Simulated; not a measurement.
Results of a calculation; reference values are marked as such.
Og, 118 electrons, occupied as [Rn] 5f14 6d9 7s2 7p6 7d1 (a chosen configuration; the ground configuration is not known).

Level of theory: Dirac Kohn-Sham, PBE, spin-unpolarised, spherical densities, finite nucleus; open shells fill j = l - 1/2 first; Fermi nuclear charge, rms radius 6.14 fm (estimated from 0.836 A^(1/3) + 0.57 fm) (a radial shooting solver on a logarithmic mesh with Libxc functionals).

Energy parts (hartree):
total: -54841.0452
kinetic: 83817.6206
electron-nucleus: -156932.6634
Hartree: 19059.0680
exchange-correlation: -785.0704

Orbitals (lengths in bohr, moments of r in powers of bohr; <r^-3> diverges for s and p1/2; r(max) is where P^2 peaks; r(90%) holds 90 % of the orbital's charge):
[
 {"orbital": "1s1/2", "occ.": "2", "eigenvalue (hartree)": "-8142.255", "r(max)": "0.004508", "<r^-3>": "-", "<r^2>": "0.0001158", "r(90%)": "0.0171"},
 {"orbital": "2s1/2", "occ.": "2", "eigenvalue (hartree)": "-1700.802", "r(max)": "0.03106", "<r^-3>": "-", "<r^2>": "0.001625", "r(90%)": "0.0590"},
 {"orbital": "2p1/2", "occ.": "2", "eigenvalue (hartree)": "-1668.364", "r(max)": "0.01922", "<r^-3>": "-", "<r^2>": "0.001007", "r(90%)": "0.0489"},
 {"orbital": "2p3/2", "occ.": "4", "eigenvalue (hartree)": "-1125.408", "r(max)": "0.03246", "<r^-3>": "91140", "<r^2>": "0.002154", "r(90%)": "0.0685"},
 {"orbital": "3s1/2", "occ.": "2", "eigenvalue (hartree)": "-462.1113", "r(max)": "0.09047", "<r^-3>": "-", "<r^2>": "0.01091", "r(90%)": "0.145"},
 {"orbital": "3p1/2", "occ.": "2", "eigenvalue (hartree)": "-443.9946", "r(max)": "0.08143", "<r^-3>": "-", "<r^2>": "0.009370", "r(90%)": "0.137"},
 {"orbital": "3p3/2", "occ.": "4", "eigenvalue (hartree)": "-311.4711", "r(max)": "0.1069", "<r^-3>": "25450", "<r^2>": "0.01536", "r(90%)": "0.172"},
 {"orbital": "3d3/2", "occ.": "4", "eigenvalue (hartree)": "-280.8740", "r(max)": "0.08035", "<r^-3>": "4629", "<r^2>": "0.01116", "r(90%)": "0.152"},
 {"orbital": "3d5/2", "occ.": "6", "eigenvalue (hartree)": "-259.9386", "r(max)": "0.08634", "<r^-3>": "2923", "<r^2>": "0.01265", "r(90%)": "0.161"},
 {"orbital": "4s1/2", "occ.": "2", "eigenvalue (hartree)": "-136.2481", "r(max)": "0.2010", "<r^-3>": "-", "<r^2>": "0.04907", "r(90%)": "0.299"},
 {"orbital": "4p1/2", "occ.": "2", "eigenvalue (hartree)": "-126.8464", "r(max)": "0.1945", "<r^-3>": "-", "<r^2>": "0.04700", "r(90%)": "0.295"},
 {"orbital": "4p3/2", "occ.": "4", "eigenvalue (hartree)": "-88.40963", "r(max)": "0.2405", "<r^-3>": "7658", "<r^2>": "0.07065", "r(90%)": "0.359"},
 {"orbital": "4d3/2", "occ.": "4", "eigenvalue (hartree)": "-73.33366", "r(max)": "0.2265", "<r^-3>": "1377", "<r^2>": "0.06639", "r(90%)": "0.354"},
 {"orbital": "4d5/2", "occ.": "6", "eigenvalue (hartree)": "-67.53348", "r(max)": "0.2377", "<r^-3>": "834.5", "<r^2>": "0.07288", "r(90%)": "0.370"},
 {"orbital": "4f5/2", "occ.": "6", "eigenvalue (hartree)": "-47.84155", "r(max)": "0.1928", "<r^-3>": "230.9", "<r^2>": "0.06123", "r(90%)": "0.350"},
 {"orbital": "4f7/2", "occ.": "8", "eigenvalue (hartree)": "-46.10578", "r(max)": "0.1975", "<r^-3>": "206.6", "<r^2>": "0.06403", "r(90%)": "0.357"},
 {"orbital": "5s1/2", "occ.": "2", "eigenvalue (hartree)": "-37.86728", "r(max)": "0.3980", "<r^-3>": "-", "<r^2>": "0.1863", "r(90%)": "0.574"},
 {"orbital": "5p1/2", "occ.": "2", "eigenvalue (hartree)": "-33.46179", "r(max)": "0.3989", "<r^-3>": "-", "<r^2>": "0.1904", "r(90%)": "0.583"},
 {"orbital": "5p3/2", "occ.": "4", "eigenvalue (hartree)": "-22.02326", "r(max)": "0.4831", "<r^-3>": "2277", "<r^2>": "0.2804", "r(90%)": "0.706"},
 {"orbital": "5d3/2", "occ.": "4", "eigenvalue (hartree)": "-15.49012", "r(max)": "0.4949", "<r^-3>": "377.1", "<r^2>": "0.3085", "r(90%)": "0.750"},
 {"orbital": "5d5/2", "occ.": "6", "eigenvalue (hartree)": "-13.94214", "r(max)": "0.5172", "<r^-3>": "223.8", "<r^2>": "0.3381", "r(90%)": "0.785"},
 {"orbital": "6s1/2", "occ.": "2", "eigenvalue (hartree)": "-8.33542", "r(max)": "0.7703", "<r^-3>": "-", "<r^2>": "0.7214", "r(90%)": "1.13"},
 {"orbital": "6p1/2", "occ.": "2", "eigenvalue (hartree)": "-6.59898", "r(max)": "0.7980", "<r^-3>": "-", "<r^2>": "0.7946", "r(90%)": "1.19"},
 {"orbital": "5f5/2", "occ.": "6", "eigenvalue (hartree)": "-6.09860", "r(max)": "0.5415", "<r^-3>": "49.40", "<r^2>": "0.4229", "r(90%)": "0.900"},
 {"orbital": "5f7/2", "occ.": "8", "eigenvalue (hartree)": "-5.73838", "r(max)": "0.5530", "<r^-3>": "43.53", "<r^2>": "0.4425", "r(90%)": "0.921"},
 {"orbital": "6p3/2", "occ.": "4", "eigenvalue (hartree)": "-3.84742", "r(max)": "0.9813", "<r^-3>": "520.8", "<r^2>": "1.231", "r(90%)": "1.48"},
 {"orbital": "6d3/2", "occ.": "4", "eigenvalue (hartree)": "-1.71591", "r(max)": "1.112", "<r^-3>": "66.11", "<r^2>": "1.752", "r(90%)": "1.80"},
 {"orbital": "6d5/2", "occ.": "5", "eigenvalue (hartree)": "-1.45178", "r(max)": "1.172", "<r^-3>": "37.63", "<r^2>": "1.974", "r(90%)": "1.92"},
 {"orbital": "7s1/2", "occ.": "2", "eigenvalue (hartree)": "-1.20894", "r(max)": "1.608", "<r^-3>": "-", "<r^2>": "3.475", "r(90%)": "2.50"},
 {"orbital": "7p1/2", "occ.": "2", "eigenvalue (hartree)": "-0.73089", "r(max)": "1.773", "<r^-3>": "-", "<r^2>": "4.514", "r(90%)": "2.89"},
 {"orbital": "7p3/2", "occ.": "4", "eigenvalue (hartree)": "-0.33830", "r(max)": "2.335", "<r^-3>": "64.63", "<r^2>": "8.365", "r(90%)": "3.97"},
 {"orbital": "7d3/2", "occ.": "1", "eigenvalue (hartree)": "-0.02309", "r(max)": "4.343", "<r^-3>": "1.430", "<r^2>": "58.94", "r(90%)": "11.5"},
 {"orbital": "7d5/2", "occ.": "0", "eigenvalue (hartree)": "-0.01816", "r(max)": "5.293", "<r^-3>": "0.6090", "<r^2>": "78.05", "r(90%)": "13.2"}
]

The highest occupied level is 7d3/2 at -0.628 eV. The density falls to 0.001 e/bohr^3 at r = 4.91 bohr. The electron density at the nucleus is 6.103e+07 e/bohr^3. Summed over all electrons, <r^2> = 146.7 bohr^2, which gives a Langevin (diamagnetic) susceptibility term of -116 x 10^-6 cm^3/mol.

The run behind this took 0.21 s of wall time on one thread of Arm Neoverse V2. The host was shared with other jobs.
